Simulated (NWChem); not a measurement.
|  | SMILES | formula | geometry optimised at |
|---|---|---|---|
| A | F[SiH2]C[SiH](Cl)Cl | CH5Cl2FSi2 | PBE0/def2-SVP |
| B | Cl[SiH]([Si@@H](F)C)Cl | CH5Cl2FSi2 | PBE0/def2-SVP |
| C | FC[Si@H](Cl)[SiH2]Cl | CH5Cl2FSi2 | PBE0/def2-SVP |
| D | N[Si@H](Cl)[SiH2]O | Si2NH6OCl | PBE0/def2-SVP |

Rank by dipole moment, lowest first, as NWChem gives it at B3LYP/def2-TZVP. Flexible species stand in one conformer each, which need not be the lowest.

A (0.62 D), D (1.99 D), C (2.25 D), B (2.89 D)
